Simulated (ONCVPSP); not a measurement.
**How hard is this Sm (Z = 62) ONCV potential?**

ONCVPSP 4.0.1 input, shortened (lines: element, Z, core and valence counts, functional; n l f; lmax; l rc ep ncon nbas qcut; lloc lpopt rc5 dvloc0; l nproj debl; icmod fcfact rcfact), LDA (Perdew-Wang 92), scalar-relativistic:

```
  Sm 62.00    9    4  -001012      upf
    1    0    2.00
    2    0    2.00
    2    1    6.00
    3    0    2.00
    3    1    6.00
    3    2   10.00
    4    0    2.00
    4    1    6.00
    4    2   10.00
    4    3    6.00
    5    0    2.00
    5    1    6.00
    6    0    1.00
    3
    0    2.05    0.00    3    7    5.80
    1    2.20    0.00    3    6    5.90
    2    1.90    0.24    4    7    5.90
    3    1.55    0.00    4    9   12.60
    4    5    1.50    1.00
    0    2    3.80
    1    2    2.30
    2    2    2.40
    3    3    2.70
    0    0.00    0.00
```

In the d channel the program set the typed energies aside and used 0.050, 2.450 Ha.

For each optimised wave give the share of its norm inside rc, the residual kinetic energy above qcut (Ha) and the cutoffs (Ha) for errors of 10, 1, 0.1 and 0.01 mHa per electron.

| wave | norm inside rc | residual KE | 10 mHa | 1 mHa | 0.1 mHa | 0.01 mHa |
| --- | --- | --- | --- | --- | --- | --- |
| 5s | 0.906 | 2.8e-06 | 8.8 | 11.7 | 13.8 | 16.0 |
| 6s | 0.057 | 1.7e-06 | 6.7 | 10.6 | 13.3 | 15.4 |
| 5p | 0.837 | 1.5e-06 | 4.6 | 9.0 | 12.9 | 15.3 |
| p projector 2 | 0.118 | 8.1e-06 | 5.1 | 11.1 | 14.7 | 17.3 |
| d projector 1 | 0.097 | 2.9e-06 | 4.7 | 6.8 | 8.7 | 14.8 |
| d projector 2 | 0.107 | 4.9e-05 | 7.3 | 8.8 | 11.2 | 57.8 |
| 4f | 0.854 | 2.9e-06 | 52.3 | 60.3 | 66.8 | 72.2 |
| f projector 2 | 0.117 | 1.5e-06 | 53.0 | 62.2 | 69.5 | 74.9 |
| f projector 3 | 0.123 | 1.7e-05 | 58.9 | 68.0 | 74.6 | 83.8 |

The occupied waves need 60 Ha and 67 Ha for 1 and 0.1 mHa. Note: no bound ghost flagged; GHOST(+) flagged for s at 93.4 eV. Tests left out (the all-electron energies of this program are off by 10 to 40 meV for near-neutral 4f atoms).

Run time: the ONCVPSP run behind this took 6.8 s on one thread (processor not recorded).
